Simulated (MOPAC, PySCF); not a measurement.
C3H8Si, SMILES `[SiH2]=CCC` (C–C–C–Si torsion 119°), neutral singlet in the gas phase. 

Z-matrix (Å, degrees):
```
C
H 1 1.0947
H 1 1.0977 2 106.07
C 1 1.4957 2 110.44 3 -118.20
H 4 1.0893 1 115.58 2 177.55
C 1 1.5253 2 109.52 3 117.17
H 6 1.0922 1 110.66 2 61.85
H 6 1.0930 7 108.41 1 122.11
H 6 1.0930 7 107.64 8 116.56
Si 4 1.7068 5 117.13 1 -178.51
H 10 1.4778 4 122.17 5 -1.14
H 10 1.4797 11 115.62 4 179.08
```
Charge 0, multiplicity 1.

All levels are single points at this geometry (PBE0-D3(BJ)/def2-TZVP); Pople sets use spherical d functions. Orbital energies aren't observables, and empty levels follow the basis.

```csv
level,HOMO (eV),LUMO (eV),gap (eV),dipole (D),"vertical IE, Delta-SCF (eV)"
PBE-D3(BJ)/def2-TZVP in PySCF,-5.27,-1.87,3.39,0.17,8.18
PBE0-D3(BJ)/def2-TZVP in PySCF,-6.19,-1.05,5.13,0.24,8.11
BP86/6-31G* in PySCF,-5.20,-1.62,3.58,0.33,–
M06-2X/6-31G* in PySCF,-7.06,0.06,7.12,0.10,–
HF/6-31G* in PySCF,-7.99,2.58,10.57,0.27,6.79
AM1 in MOPAC,-8.84,-0.40,8.44,0.53,–
```
